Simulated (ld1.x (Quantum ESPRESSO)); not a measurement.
# Plane-wave convergence, ultrasoft potential for palladium (Pd)

* Element: Pd (Z = 46)
* Generator: ld1.x (Quantum ESPRESSO) 7.5
* Type: ultrasoft
* Functional: PBE
* Relativity: fully relativistic
* Frozen core: [Ar] 3d10 4s2
* Valence charge: 16
* Reference configuration: 4p6 4d9 5s1 5p0
* Partial waves: 5s (bound): rcut 2.60, rcutus 3.00 bohr; 5s channel at 0.15 Ry: rcut 2.60, rcutus 3.00 bohr; 4p (bound): rcut 1.40, rcutus 1.60 bohr; 5p (bound, empty): rcut 1.40, rcutus 1.60 bohr; 4d (bound): rcut 0.95, rcutus 1.20 bohr; 4d channel at 2.2 Ry: rcut 0.95, rcutus 1.20 bohr
* Local potential: all-electron potential smoothed inside 2.90 bohr (lloc = -1)
* Core correction: a·sin(br)/r model core inside 0.75 bohr
* Augmentation charge: PSQ, inside the norm-conserving radii

Open shells are filled in proportion to 2j + 1 (rel_dist='average').

The pseudo-atom Hamiltonian at the reference potential is diagonalised in spherical Bessel functions j_l(qr) that vanish at 20 bohr, with q² up to the cutoff. All-electron valence levels (Ry): 5s -0.3201, 4p1/2 -4.2272, 5p1/2 -0.0638, 4p3/2 -3.8992, 5p3/2 -0.0559, 4d3/2 -0.5125, 4d5/2 -0.4780.

Problem. How do the lowest levels (Ry) of each channel move with the cutoff, and are there ghosts?

Solution.

| cutoff (Ry) | s #1 | p1/2 #1 | p1/2 #2 | p3/2 #1 | p3/2 #2 | p3/2 #3 | d3/2 #1 | d3/2 #2 | d5/2 #1 | d5/2 #2 | f #1 | f #2 | Σ f·Δε (mRy) |
| --- | --- | --- | --- | --- | --- | --- | --- | --- | --- | --- | --- | --- | --- |
| 8 | -0.3202 | -3.2228 | -0.0229 | -2.9459 | -0.0206 | 0.0715 | 0.0547 | 0.1256 | 0.0547 | 0.1258 | 0.1100 | 0.2350 | 10741.6 |
| 12 | -0.3202 | -3.8457 | -0.0322 | -3.5314 | -0.0296 | 0.0664 | 0.0483 | 0.1034 | 0.0486 | 0.1041 | 0.1100 | 0.2350 | 7097.7 |
| 18 | -0.3202 | -4.1404 | -0.0394 | -3.8144 | -0.0366 | 0.0630 | -0.0192 | 0.0690 | -0.0141 | 0.0696 | 0.1100 | 0.2350 | 4795.1 |
| 30 | -0.3202 | -4.2248 | -0.0514 | -3.8970 | -0.0476 | 0.0585 | -0.2622 | 0.0621 | -0.2440 | 0.0623 | 0.1100 | 0.2350 | 2178.8 |
| 40 | -0.3202 | -4.2263 | -0.0605 | -3.8983 | -0.0540 | 0.0562 | -0.4289 | 0.0611 | -0.4002 | 0.0612 | 0.1100 | 0.2350 | 727.6 |
| 50 | -0.3202 | -4.2269 | -0.0635 | -3.8989 | -0.0557 | 0.0556 | -0.4897 | 0.0608 | -0.4567 | 0.0609 | 0.1100 | 0.2350 | 199.7 |
| 60 | -0.3202 | -4.2271 | -0.0637 | -3.8991 | -0.0558 | 0.0556 | -0.5066 | 0.0608 | -0.4724 | 0.0609 | 0.1100 | 0.2350 | 52.8 |
| 80 | -0.3202 | -4.2272 | -0.0638 | -3.8992 | -0.0558 | 0.0556 | -0.5121 | 0.0607 | -0.4776 | 0.0609 | 0.1100 | 0.2350 | 4.7 |
| 110 | -0.3202 | -4.2272 | -0.0638 | -3.8992 | -0.0558 | 0.0556 | -0.5123 | 0.0607 | -0.4778 | 0.0609 | 0.1100 | 0.2350 | 2.5 |
| 140 | -0.3202 | -4.2272 | -0.0638 | -3.8992 | -0.0558 | 0.0556 | -0.5125 | 0.0607 | -0.4780 | 0.0609 | 0.1100 | 0.2350 | 0.6 |
| 180 | -0.3202 | -4.2272 | -0.0638 | -3.8992 | -0.0558 | 0.0556 | -0.5126 | 0.0607 | -0.4780 | 0.0609 | 0.1100 | 0.2350 | 0.4 |
| 400 | -0.3202 | -4.2272 | -0.0638 | -3.8992 | -0.0558 | 0.0556 | -0.5126 | 0.0607 | -0.4781 | 0.0609 | 0.1100 | 0.2350 | 0.0 |

Result: no extra level below or beside the all-electron valence levels (s, p1/2, p3/2, d3/2, d5/2, f tested); 10 mRy is reached at 80 Ry and 1 mRy at 140 Ry.

Test run stopped at test 6 of 7 (negative rho), 4 before it not solved.

Time and hardware: the calculation behind this took 4.8 s (wall time) on one thread (processor not recorded).
